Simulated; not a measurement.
Reactions of CH₆B₂OS, SMILES `BCSBO`.

Isolated molecules relaxed with PBE0-D4/def2-TZVP; ΔE leaves out vibrations. CBS: MP2 limit from def2 TZ/QZ plus the TZ coupled-cluster correction, frozen cores. This one scheme is used for every species. Functionals use def2-TZVPP. For As outer-core shells are correlated without core-valence functions, which leaves a few kJ/mol of doubt a bond. Scalar relativity is left out up to krypton. Each species was taken in one conformer, which may not be the lowest. Close contacts that the SMILES don't draw, and that count in the energies: S···B 2.14 Å in `BCSBO`; H···Al 2.02 Å in `B[NH][Al]([F])[SH]`; H···B 1.36 Å in `B[As](C)[SiH3]`.

```tsv
reaction	r2SCAN-D4 (kJ/mol)	PBE-D4 (kJ/mol)	HF/CBS(def2) (kJ/mol)	CCSD(T)/CBS(def2) (kJ/mol)
`BCSBO` + `[CH3][ZnH]` → `BC[CH2][ZnH]` + `OBS`	46	51	3	39
`BCSBO` + `O[SiH2]S` → `BO[SiH2]S` + `CSBO`	-95	-86	-151	-102
`BCSBO` + `[NH2][Al]([F])[SH]` → `B[NH][Al]([F])[SH]` + `CSBO`	-91	-86	-113	-92
`BCSBO` + `OCO` → `OBOCO` + `BCS`	-14	-2	-79	-22
`BCSBO` + `OC(O)O` → `BOC(O)O` + `CSBO`	-101	-94	-149	-106
`BCSBO` + `CC(=N)S` → `CC(=N)SBO` + `BCS`	46	50	3	38
`BCSBO` + `BO` → `BOB` + `CSBO`	-67	-55	-134	-77
`BCSBO` + `N[SiH3]` → `OBN[SiH3]` + `BCS`	-4	5	-64	-14
`BCSBO` + `C[AsH][SiH3]` → `B[As](C)[SiH3]` + `CSBO`	-19	-25	26	-13
`BCSBO` + `OCF` → `OBOCF` + `BCS`	-15	-3	-83	-25
```

Largest T1 diagnostic: 0.014, for `[CH3][ZnH]`.

Wall times of runs on species here (5 to 12 atoms): PBE-D4/def2-TZVPP single point (24 runs), 0.65 to 3.9 s each; PBE0-D4/def2-TZVP vibrational analysis (17 runs), 13 s to 2.5 min each. They ran on 2 to 4 threads of various AMD EPYC, Arm Neoverse and Intel Xeon processors (where recorded). Some hosts were shared, so the times are rough. The program was a development build.
